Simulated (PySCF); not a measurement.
The PySCF input:
```python
from pyscf import gto, scf, cc

mol = gto.M(
    atom='''
Cl    2.09141099    0.25449089    0.59949348
C     1.01747801   -0.42814838   -0.55146569
C    -0.38233112   -0.26504350   -0.44338425
Cl   -1.12195689    1.23301851   -0.87628124
Cl   -1.28150018   -1.18533211    0.70691994
H     1.49390213   -0.97786253   -1.34314731
''',
    basis='sto-3g',
    spin=2,
    verbose=4,
)

mf = scf.UHF(mol)
mf.kernel()

mycc = cc.CCSD(mf)
mycc.direct = True
mycc.kernel()
et = mycc.ccsd_t()
print('E(CCSD(T)) = %.10f' % (mycc.e_tot + et))
```

Q: Predict the number of basis functions from PySCF with CCSD(T)/STO-3G.

A: 38

Q: Estimate the total energy that CCSD(T)/STO-3G returns for this input.

A: -1439.1487 Eh

These values belong to the state on which the SCF converged, which isn't shown to be the lowest.

Q: Roughly what does it cost on one core?

A: very roughly 13 core-seconds.
